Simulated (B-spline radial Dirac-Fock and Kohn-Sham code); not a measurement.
The computed values come from a radial atomic solver: Dirac-Fock (average of configuration) total-energy differences with a finite nucleus, the Breit interaction including its frequency dependence, and self-energy and vacuum-polarisation corrections. Correlation and solid-state effects are left out.

**Question.** An atom or ion in its tabulated ground configuration has these computed binding energies (the last is its least bound level). Which is it?

```
level  binding energy (eV)
   1s               8400.0
   2s               1846.6
   2p               1790.5
```

**Answer.** Fe²¹⁺: Z = 26 with 5 electrons, [He] 2s2 2p1. The hydrogen-like estimate √(E/Ry) = 24.8 for the K level lies 1.2 below Z; the outermost level, at 1790.5 eV, fixes the charge.

**Question.** An atom or ion in its tabulated ground configuration has these computed binding energies (the last is its least bound level). Which is it?

| level | binding energy (eV) |
| --- | --- |
| 2s | 24333.5 |
| 2p1/2 | 23572.6 |
| 2p3/2 | 20157.6 |
| 3p1/2 | 8476.6 |
| 3p3/2 | 7646.4 |
| 3d3/2 | 7143.3 |
| 3d5/2 | 6972.3 |

**Answer.** Th⁶²⁺: Z = 90 with 28 electrons, [Ar] 3d10.
